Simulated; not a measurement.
Consider the ligand exchange at the Si–N bond: `C[N]([SiH3])[GaH2]` + `[SiH3][AsH2]` → `[SiH3][AsH][SiH3]` + `C[NH][GaH2]`.

Program: an electronic-structure code. Geometries: PBE0-D4/def2-TZVP. ΔE: electronic, gas phase. CCSD(T)/CBS is the MP2 limit (def2-TZVPP, def2-QZVPP) plus CCSD(T) − MP2 in def2-TZVPP, frozen cores. Functionals use def2-TZVPP. HSE06 is defined as in plane-wave codes. For As, Ga outer-core shells are correlated without core-valence functions, which leaves a few kJ/mol of doubt a bond. Scalar relativity is left out up to krypton.

| level | ΔE (kcal/mol) | difference from CCSD(T)/CBS |
| --- | --- | --- |
| LDA (SPW92) | 1.3 | -2.0 |
| revPBE-D4 | 0.9 | -2.4 |
| r2SCAN0-D4 | 2.3 | -1.0 |
| CAM-B3LYP-D4 | 4.4 | 1.1 |
| revPBE | -0.7 | -4.0 |
| r2SCAN | 2.0 | -1.3 |
| PBE0 | 0.6 | -2.7 |
| r2SCANh | 2.1 | -1.2 |
| HSE06 | 0.6 | -2.7 |
| SCS-MP2/def2-QZVPP | 4.6 | 1.3 |
| CCSD(T)/CBS | 3.3 | 0 |

Largest T1 diagnostic among the species: 0.015.

Leaving LDA and LC-ωPBE aside and taking each functional with its dispersion term where it has one, the values, not all of them listed here, spread over 4.1 kcal/mol, from PBE-D4 to CAM-B3LYP-D4. LDA lies +1.4 kcal/mol from PBE without D4. In def2-TZVPP, CCSD(T) changes the Hartree–Fock value by −1.4 kcal/mol (the triples alone add −0.2 kcal/mol) and MP2 changes it by −1.4 kcal/mol.

CCSD(T)/CBS has its own doubt, a few kJ/mol and more with outer-core shells, so smaller differences from it don't rank the levels.

Wall-clock times of runs on species here (7 to 12 atoms): revPBE-D4/def2-TZVPP single point (4 runs), 0.95 to 2.3 s each; PBE0-D4/def2-TZVPP single point (4 runs), 1.2 to 4.2 s each; PBE0-D4/def2-TZVP relaxation (4 runs), 5.5 to 30 s each; PBE0-D4/def2-TZVP vibrational analysis (4 runs), 34 s to 2.7 min each. They ran on 4 threads of Arm Neoverse V1 or Arm Neoverse V2. The hosts were shared, so the times are rough. The program was a development build.
